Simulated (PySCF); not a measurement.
Compound: C₅H₇ClF (doublet state).
Geometry (GFN2-xTB, Å), atoms numbered from 1 in this order:
```
atom  x, y, z in Å
F1    -1.767    1.432   -1.028
C2    -0.918    0.924   -0.044
C3     0.504    1.178   -0.346
C4     1.304   -0.062   -0.292
C5     0.376   -1.068    0.393
Cl6    0.603   -0.974    2.169
C7    -1.031   -0.604    0.033
H8    -1.259    1.418    0.881
H9     0.882    2.138   -0.635
H10    1.555   -0.422   -1.301
H11    2.252    0.064    0.238
H12    0.572   -2.106    0.122
H13   -1.780   -0.942    0.746
H14   -1.295   -0.976   -0.959
```

The hyperfine couplings belong to this conformer and change with its torsions.

As a line formula: `F[C@@H]1[CH]C[C@@H](Cl)C1` [radical].

Computed, not measured: PySCF, UKS B3LYP, pcH-1 on C Cl F H, non-relativistic, mean-field spin-orbit, GIAO. The structure is a single GFN2-xTB conformer in the gas phase; no vibrational or solvent corrections. Couplings are sensitive to structure, and on GFN2-xTB geometries they can be far from those on DFT ones. Stability of the SCF solution: not tested.

Largest spin populations (Mulliken): C3 (+1.00), C4 (-0.08) and H10 (+0.06). No atom but C3 exceeds +0.15. The angles at C3 add up to 359.9°, so it is planar; its axial dipolar tensor and the negative coupling of its proton fit spin in a p orbital normal to that plane.

Task: Find Q in a(H) = Q·ρ(C) for the protons on the planar carbons that carry spin.

Result: 
```csv
H,C,ρ(C),a(H) (G),a/ρ (G)
H9,C3,+1.005,-22.33,-22.2
```

One proton gives one ratio, Q = -22.2 G, and no test of linearity. In every row coupling and population have opposite signs.

Task: How do the β-proton couplings of this frozen conformer go with θ, the angle between the C–H bond and the normal to the plane of the spin centre's three neighbours, both seen down the bond from centre to carbon?

Result: 
```
β H  on  centre  θ (°)  cos²θ   a (G)
 H8  C2      C3     24   0.84  +34.11
H10  C4      C3     16   0.92  +52.59
H11  C4      C3     44   0.52  +28.60
```

Fitting the Heller–McConnell form a = ρ(B0 + B2 cos²θ), with Mulliken ρ = 1.00, gives B0 = 2.2 G and B2 = 47.5 G, with a largest miss of 8.0 G.

Couplings in gauss use g_iso = 2.0026.

On Arm Neoverse V1, one thread, shared host, this took 84 s of wall time (grids of density and orbitals included) and 0.97 GiB of memory at its peak.
